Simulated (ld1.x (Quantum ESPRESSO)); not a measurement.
Cutoff test, Cs (Z = 55), PAW

* Element: Cs (Z = 55)
* Generator: ld1.x (Quantum ESPRESSO) 7.5
* Type: PAW
* Functional: PBEsol
* Relativity: scalar-relativistic
* Frozen core: [Kr] 4d10
* Valence charge: 9
* Reference configuration: 5s2 5p6 5d0 6s1 6p0
* Partial waves: 5s (bound): rcut 2.55, rcutus 2.80 bohr; 6s (bound): rcut 2.55, rcutus 2.80 bohr; 5p (bound): rcut 2.75, rcutus 3.40 bohr; 6p (bound, empty): rcut 2.75, rcutus 3.40 bohr; 5d (bound, empty): rcut 4.15, rcutus 4.50 bohr; 5d channel at 2.6 Ry: rcut 4.15, rcutus 4.50 bohr
* Local potential: all-electron potential smoothed inside 4.00 bohr (lloc = -1)
* Core correction: Bessel-smoothed model core inside 2.90 bohr
* Augmentation charge: PSQ, inside the norm-conserving radii

The pseudo-atom Hamiltonian at the reference potential is diagonalised in spherical Bessel functions j_l(qr) that vanish at 20 bohr, with q² up to the cutoff. All-electron valence levels (Ry): 5s -1.9689, 6s -0.1531, 5p -0.9956, 6p -0.0534, 5d -0.0276.

Question: How do the lowest levels (Ry) of each channel move with the cutoff, and are there ghosts?

Answer:

```csv
cutoff (Ry),s #1,s #2,s #3,p #1,p #2,d #1,f #1,f #2,Σ f·Δε (mRy)
8,-1.9687,-0.1513,0.0132,-0.9954,-0.0500,-0.0272,0.0775,0.1907,3.4
10,-1.9687,-0.1526,0.0128,-0.9954,-0.0522,-0.0272,0.0775,0.1907,1.8
12,-1.9688,-0.1530,0.0126,-0.9955,-0.0527,-0.0272,0.0775,0.1907,0.5
15,-1.9689,-0.1531,0.0126,-0.9955,-0.0528,-0.0272,0.0775,0.1907,0.1
18,-1.9689,-0.1531,0.0126,-0.9955,-0.0528,-0.0272,0.0775,0.1907,0.1
400,-1.9689,-0.1531,0.0126,-0.9956,-0.0528,-0.0272,0.0775,0.1907,0.0
```

Result: no extra level below or beside the all-electron valence levels (s, p, d, f tested); 10 mRy is reached at 8 Ry and 1 mRy at 12 Ry.

Test run stopped at test 3 of 7 (negative rho).

Time and hardware: the run behind this took 6.1 s of wall time on one thread (processor not recorded).
